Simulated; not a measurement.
`FC[SiH2][ZnH]` and `FC[SiH2]CI` differ in one atom or group.

PBE0-D4/def2-TZVP geometries, multiplicity 1. Each molecule was computed in one conformer, which needn't be the lowest.

Elements past krypton have def2 core potentials. Scalar relativity is left out up to krypton.

```tsv
property	`FC[SiH2][ZnH]`
HOMO energy (ωB97M-V/def2-TZVPP) / eV	-9.34
HOMO energy (PBE/def2-TZVPP) / eV	-6.26
HOMO energy (B3LYP/def2-TZVPP) / eV	-7.12
HOMO–LUMO gap (ωB97M-V/def2-TZVPP) / eV	9.64
LUMO energy (PBE0/def2-TZVPP) / eV	-1.17
HOMO–LUMO gap (PBE/def2-TZVPP) / eV	4.34
```

**Question.** Give the same properties after the change, and the shifts. (Estimate.)

**Answer.** The calculation gave: 
```
                               property  `FC[SiH2]CI`  shift
  HOMO energy (ωB97M-V/def2-TZVPP) / eV         -9.52  -0.18
      HOMO energy (PBE/def2-TZVPP) / eV         -6.23   0.03
    HOMO energy (B3LYP/def2-TZVPP) / eV         -7.13  -0.01
HOMO–LUMO gap (ωB97M-V/def2-TZVPP) / eV         10.29   0.65
     LUMO energy (PBE0/def2-TZVPP) / eV         -1.13   0.04
    HOMO–LUMO gap (PBE/def2-TZVPP) / eV          4.19  -0.15
```

B3LYP here is the variant with VWN-RPA as its local correlation; programs differ in this.

Spin–orbit coupling is left out; it splits and shifts lone-pair levels of the heavy atoms by tenths of an eV.

Positive LUMOs are unbound, so they and the gaps depend on the basis.

Wall-clock times of runs on species here (9 to 11 atoms): PBE0-D4/def2-TZVPP single point (2 runs), 2.5 to 5.5 s each on 2 to 4 threads; PBE0-D4/def2-TZVP vibrational analysis, 88 s on 4 threads. They ran on AMD EPYC 7R13 or Arm Neoverse V2. The hosts were shared, so the times are rough. The program was a development build.
